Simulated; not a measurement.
Neutral lawrencium, 103 electrons, occupied as [Rn] 5f14 7s1.75 7p1 6d0.25 (fractional occupations, a model configuration). Calculated with a radial shooting solver on a logarithmic mesh with Libxc functionals: scalar-relativistic Kohn-Sham, r2SCAN, spin-polarised, spherical densities, finite nucleus; open shells are filled with parallel spins first (spin-orbit coupling, left out, can overturn this in heavy ions); meta-GGA in the generalised Kohn-Sham scheme; Fermi nuclear charge, rms radius 5.95 fm (estimated from 0.836 A^(1/3) + 0.57 fm).

Local quantities along the radius. ELF = 1/(1 + alpha^2) is the electron localisation function; alpha = (tau - tau_W)/tau_unif compares the Pauli kinetic energy density with that of the uniform gas (summed over spins); 4 pi r^2 rho is in e/bohr; -r V(r) is the screened charge that the Kohn-Sham potential of spin up presents (atomic units); s = |grad rho|/(2 (3 pi^2)^(1/3) rho^(4/3)) is the reduced gradient. tau is taken from the large components.

r (bohr),ELF,alpha,4 pi r^2 rho,-r V(r),s
0.0008021,1.000,0.01683,31.88,102.4,1.054
0.001114,1.000,0.02071,46.30,102.2,0.9100
0.001558,0.999,0.02694,65.91,101.8,0.8040
0.002163,0.999,0.03716,89.56,101.4,0.7368
0.003027,0.997,0.05639,116.3,100.7,0.7020
0.004202,0.991,0.09463,140.0,99.82,0.6997
0.005833,0.968,0.1816,154.1,98.66,0.7263
0.008162,0.858,0.4074,152.4,97.08,0.7658
0.01133,0.545,0.9144,139.2,94.93,0.7397
0.01573,0.336,1.407,134.9,92.30,0.5238
0.02201,0.494,1.012,162.5,88.88,0.2981
0.03056,0.730,0.6077,203.1,84.71,0.3237
0.04242,0.675,0.6937,201.3,79.47,0.4530
0.05936,0.364,1.321,167.3,72.91,0.3965
0.0824,0.528,0.9448,188.5,65.71,0.1951
0.1153,0.685,0.6776,198.3,57.28,0.3523
0.1601,0.343,1.385,139.4,48.06,0.3687
0.2222,0.591,0.8313,152.1,39.10,0.1691
0.3109,0.648,0.7375,122.5,30.01,0.4464
0.4316,0.287,1.575,60.20,21.98,0.3952
0.5992,0.631,0.7643,57.22,15.36,0.2697
0.8384,0.519,0.9626,37.84,9.521,0.4572
1.164,0.484,1.033,20.08,5.753,0.5297
1.616,0.470,1.062,8.735,3.455,0.8090
2.261,0.173,2.186,2.533,1.971,1.194
3.139,0.251,1.725,1.082,1.577,0.8925
4.392,0.624,0.7755,0.6092,1.135,1.155
6.097,0.427,1.159,0.2184,0.7630,2.072
8.464,0.104,2.931,0.04023,0.2852,4.477
11.84,0.007,12.11,0.002946,0.1819,13.13

On this mesh the ELF has minima near r = 0.016, 0.059, 0.16, 0.43, 0.98, 2.7 bohr, which separate the shells, and maxima near 0.036 (0.75), 0.12 (0.69), 0.26 (0.71), 0.60 (0.63), 1.4 (0.51), 4.4 (0.62).

Self-consistent cycle (total energy in hartree, residual of the potential): 1: -37488.27596, 1e+01; 2: -37495.27784, 7e+00; 3: -37496.36518, 2e+00; 4: -37496.43428, 2e-01; 5: -37496.53759, 1e-02; 6: -37496.54309, 3e-03; 7: -37496.54286, 1e-03; 8: -37496.54287, 1e-04; 9: -37496.54288, 7e-05; 10: -37496.54288, 3e-05; 11: -37496.54288, 7e-06.

Time and hardware: the calculation behind this needed 0.48 s on one thread (processor not recorded).
